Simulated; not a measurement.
Values are calculated unless marked as measured or tabulated.
Species: Np III. Configuration: [Rn] 5f3 6d0.5 7s1 7p0.5 (fractional occupations, a model configuration). Level of theory: Dirac Kohn-Sham, PBE, spin-unpolarised, spherical densities, point nucleus; open shells are shared between the two j in proportion to 2j + 1 (a radial shooting solver on a logarithmic mesh with Libxc functionals).

Spin-orbit splittings of the eigenvalues, e(l+1/2) - e(l-1/2), with zeta = 2 splitting/(2l+1) and mean radii in bohr:

shell,occ.,splitting (eV),zeta (eV),<r> j=l-1/2,<r> j=l+1/2
2p,6,4042,2695,0.04493,0.05531
3p,6,934.1,622.7,0.1359,0.1546
3d,10,188.2,75.29,0.1332,0.1387
4p,6,244.9,163.3,0.3125,0.3493
4d,10,44.85,17.94,0.3456,0.3566
4f,14,11.80,3.371,0.3448,0.3502
5p,6,58.83,39.22,0.6785,0.7571
5d,10,8.793,3.517,0.8439,0.8713
5f,3,1.076,0.3075,1.289,1.318
6p,6,10.34,6.893,1.570,1.783
6d,0.5,0.8957,0.3583,2.456,2.552
7p,0.5,1.604,1.069,3.850,4.280

Timing: the run behind this needed 0.19 s of wall time on one thread (processor not recorded).
